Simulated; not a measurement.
A set of 12 reactions (atomization), with CCSD(T)/CBS values in kJ/mol:

| reaction | ΔE |
| --- | --- |
| `OB[SiH](O)F` → B• + F• + 4 H• + 2 O• + Si• | 3525.1 |
| `B[SiH](C)S` → B• + C• + 7 H• + S• + Si• | 3661.8 |
| `Cl[CH2][Al]1[CH]=[CH]1` → Al• + 3 C• + Cl• + 4 H• | 3297.2 |
| `C=[CH][AlH][Cl]` → Al• + 2 C• + Cl• + 4 H• | 2931.2 |
| `[SH][Ge][Cl]` → Cl• + Ge• + H• + S• | 1106.2 |
| `FC1[SiH2][Te]1` → C• + F• + 3 H• + Si• + Te• | 2218.6 |
| `N=C1CC1F` → 3 C• + F• + 4 H• + N• | 3641.5 |
| `[SeH][SnH2][SeH]` → 4 H• + 2 Se• + Sn• | 1706.1 |
| `c1cc[c]([SnH2][c]2ccccc2)cc1` → 12 C• + 12 H• + Sn• | 11536.5 |
| `[SiH3][O][Ga]([Cl])[Cl]` → 2 Cl• + Ga• + 3 H• + O• + Si• | 2560.3 |
| `[O]P=O`• → 2 O• + P• | 1107.9 |
| `[SiH3][Se]BCl` → B• + Cl• + 4 H• + Se• + Si• | 2483.3 |

Calculated with an electronic-structure code (gas phase, PBE0-D4/def2-TZVP geometries, no zero-point term in ΔE). CCSD(T)/CBS is the MP2 limit (def2-TZVPP, def2-QZVPP) plus CCSD(T) − MP2 in def2-TZVPP, frozen cores. Small cases extrapolate CCSD(T) itself. DFT in def2-TZVPP. B3LYP here is the variant with VWN-RPA as its local correlation; programs differ in this. Open shells (•) are unrestricted, without spin–orbit coupling. Spin–orbit coupling would lower the free atoms: a little for Al, B, C, Cl, F, O, S, Si; clearly for Ga, Ge, Se; strongly for Sn, Te. def2 core potentials past Kr. Bonds to Ga, Ge, Se, Sn, Te are less sure, by a few kJ/mol each and by 10 to 20 or more in all where they break to atoms, as the def2 sets lack core-valence functions. Scalar relativity is left out up to krypton. Each species was taken in one conformer, which may not be the lowest. Close contacts that the SMILES don't draw, and that count in the energies: Al···Cl 2.78 Å in `Cl[CH2][Al]1[CH]=[CH]1`.

(1) Give the mean, mean absolute and largest difference (level minus CCSD(T)/CBS, kJ/mol) for: PBE-D4, r2SCAN-D4, PBE0-D4, B3LYP-D4, ωB97M-V, PBE, r2SCAN, B3LYP, MP2/def2-TZVPP, SCS-MP2/def2-TZVPP, CCSD(T)/def2-TZVPP, HF/def2-QZVPP, HF/CBS(def2), CCSD/CBS(def2). (Best estimate.)

The largest T1 diagnostic in the set is 0.025, for `[O]P=O`• (customary mark 0.045).

CCSD(T)/CBS is a level of theory with its own doubt, and the functionals carry their triple-zeta basis error, so these figures describe this set and don't rank the functionals.

## Answers

(1) Computed: 
```csv
level,mean,mean absolute,largest
PBE-D4,79.1,89.4,427.0
r2SCAN-D4,18.6,24.6,102.5
PBE0-D4,11.7,42.7,212.0
B3LYP-D4,-10.8,23.0,-60.4
ωB97M-V,3.3,19.5,-52.6
PBE,56.7,74.9,342.1
r2SCAN,13.1,22.0,79.4
B3LYP,-47.0,47.5,-99.6
MP2/def2-TZVPP,-18.1,31.4,-98.0
SCS-MP2/def2-TZVPP,-53.5,53.5,-131.6
CCSD(T)/def2-TZVPP,-94.2,94.2,-265.5
HF/def2-QZVPP,-925.3,925.3,-2998.2
HF/CBS(def2),-924.6,924.6,-2996.6
CCSD/CBS(def2),-63.4,63.4,-229.1
```

Wall times of runs on species here (3 to 25 atoms): PBE-D4/def2-TZVPP single point (12 runs), 0.85 to 7 s each on 2 to 11 threads, plus one NVIDIA H100 GPU for one of the runs; B3LYP-D4/def2-TZVPP single point (12 runs), 1.4 to 13 s each on 2 to 11 threads, plus one NVIDIA H100 GPU for one of the runs; B97M-V/def2-TZVPP single point (11 runs), 2.6 to 23 s each on 2 to 11 threads, plus one NVIDIA H100 GPU for one of the runs; MP2/def2-QZVPP single point (11 runs), 4.3 to 56 s each on 2 to 11 threads, plus one NVIDIA H100 GPU for one of the runs; PBE0-D4/def2-TZVP relaxation (12 runs), 8 s to 1.8 min each on 2 to 11 threads, plus one NVIDIA H100 GPU for one of the runs; PBE0-D4/def2-TZVP vibrational analysis (10 runs), 5.5 s to 5.8 min each on 2 to 4 threads. They ran on various AMD EPYC and Arm Neoverse processors (where recorded). Some hosts were shared, and the program was a development build.
